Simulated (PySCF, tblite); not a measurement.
Species: C7H9BBrF.
SMILES with atom numbers: `[CH3:1][CH:2]=[C:3]=[C:4]([B:5]([F:6])[Br:7])[CH:8]1[CH2:9][CH2:10]1` (hydrogens: H11, H12, H13 on C1; H14 on C2; H15 on C8; H16, H17 on C9; H18, H19 on C10)

Cartesian coordinates in Å at the GFN2-xTB level; atoms count from 1:
```
atom  x, y, z in Å
C1     2.624   -1.217   -0.447
C2     1.335   -0.895   -1.142
C3     0.498    0.009   -0.752
C4    -0.333    0.951   -0.344
B5    -0.136    2.382   -0.886
F6     0.822    2.656   -1.756
Br7   -1.203    3.849   -0.371
C8    -1.429    0.624    0.614
C9    -2.110   -0.716    0.536
C10   -1.200   -0.414    1.680
H11    2.633   -2.266   -0.150
H12    2.755   -0.597    0.436
H13    3.460   -1.051   -1.125
H14    1.124   -1.472   -2.034
H15   -2.048    1.471    0.882
H16   -1.763   -1.403   -0.221
H17   -3.173   -0.759    0.716
H18   -0.235   -0.898    1.701
H19   -1.631   -0.245    2.655
```

Jobs on this species (19 atoms, 100 electrons) with PySCF (density fitting) and tblite. Hardware of each: one thread of an Arm Neoverse N1, no GPU, shared host. Times come from a shared host and carry two figures at best.

```
level and settings                                                             work  basis functions  SCF cycles  wall time
          GFN2-xTB                                                L-BFGS relaxation                –           –          –
          GFN2-xTB                                    Hessian by finite differences                –           –          –
     PBE0/pcSseg-1  shieldings, ring-centre shieldings, charges and field gradients              239          12    1.8 min
```

Question: Fill in the missing figures.

Answer: 
